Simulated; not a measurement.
Results of a calculation; reference values are marked as such.
Charge is removed step by step from the 4s down level of the neptunium ion Np2+, starting from [Ar] 3d10 4s(up 1, down 1) 4p6 4d10 4f14 5s2 5p6 5d10 5f5 6s2 6p6. Level of theory: scalar-relativistic Kohn-Sham, PBEsol, spin-polarised, spherical densities, finite nucleus; open shells are filled with parallel spins first (spin-orbit coupling, left out, can overturn this in heavy ions); Fermi nuclear charge, rms radius 5.7436 fm (a radial shooting solver on a logarithmic mesh with Libxc functionals).

| removed (e) | E - E(0) (eV) | eigenvalue (eV) | E minus straight line (eV) |
|---|---|---|---|
| 0 | 0.000 | -1461.0 | 0.000 |
| 0.1 | 146.06 | -1464.7 | -1.732 |
| 0.2 | 292.49 | -1468.5 | -3.087 |
| 0.3 | 439.30 | -1472.3 | -4.062 |
| 0.4 | 586.50 | -1476.2 | -4.653 |
| 0.5 | 734.09 | -1480.1 | -4.857 |
| 0.6 | 882.06 | -1484.0 | -4.674 |
| 0.7 | 1030.4 | -1487.9 | -4.098 |
| 0.8 | 1179.2 | -1491.8 | -3.129 |
| 0.9 | 1328.3 | -1495.8 | -1.764 |
| 1 | 1477.9 | -1499.8 | 0.000 |

Removing the whole electron costs 1477.9 eV by Delta-SCF, against 1461.0 eV from minus the eigenvalue at the starting occupation. Slater's transition state (half an electron removed) gives 1480.1 eV. Integrating minus the eigenvalue over the occupation (Janak's theorem) gives 1480.2 eV. In this scalar-relativistic scheme the density is built from large components alone, so the theorem holds only approximately. The mean slope of the eigenvalue, de/dn, is 38.8 eV per electron.

Timing: 11 timed runs behind this took 0.31 s of wall time each, on one thread (processor not recorded).
